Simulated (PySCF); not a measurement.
Si(CCH)2(Cl)(F) (C₄H₂ClFSi), SMILES Cl[Si](C#C)(F)C#C.

The structure is a stationary point at ωB97X-D3(BJ)/def2-SVP. This is a generated structure with no PubChem entry under its InChIKey; it may be hypothetical.

Two levels are set side by side: PBE/def2-TZVP (PySCF) and PBE0/def2-TZVP (PySCF). Same geometry, gas phase. Differences are taken from unrounded values.

```tsv
quantity	PBE0
orbital gap (eV)	7.32
highest occupied level (eV)	-8.66
lowest empty level (eV)	-1.34
dipole moment (D)	2.51
mean polarisability (bohr³)	74.3
```

Q: What does PBE give, and how far is it from PBE0? (An estimate is asked for; the answer gives what the named calculation found.)

A: 
```json
[
 {"quantity": "orbital gap (eV)", "PBE": "5.19", "PBE minus PBE0": "-2.13"},
 {"quantity": "highest occupied level (eV)", "PBE": "-7.43", "PBE minus PBE0": "1.23"},
 {"quantity": "lowest empty level (eV)", "PBE": "-2.23", "PBE minus PBE0": "-0.90"},
 {"quantity": "dipole moment (D)", "PBE": "2.37", "PBE minus PBE0": "-0.14"},
 {"quantity": "mean polarisability (bohr³)", "PBE": "77.2", "PBE minus PBE0": "2.9"}
]
```

PBE's occupied levels lie high since its potential decays too fast outside the molecule; exact exchange lowers them and widens the gap. PBE's more diffuse valence density responds more strongly to a field. Differences between two approximate levels are no errors against the true value.

Rough cost on one machine, each run with all the roots and properties that it gave: PBE0 against PBE within a factor of 2.
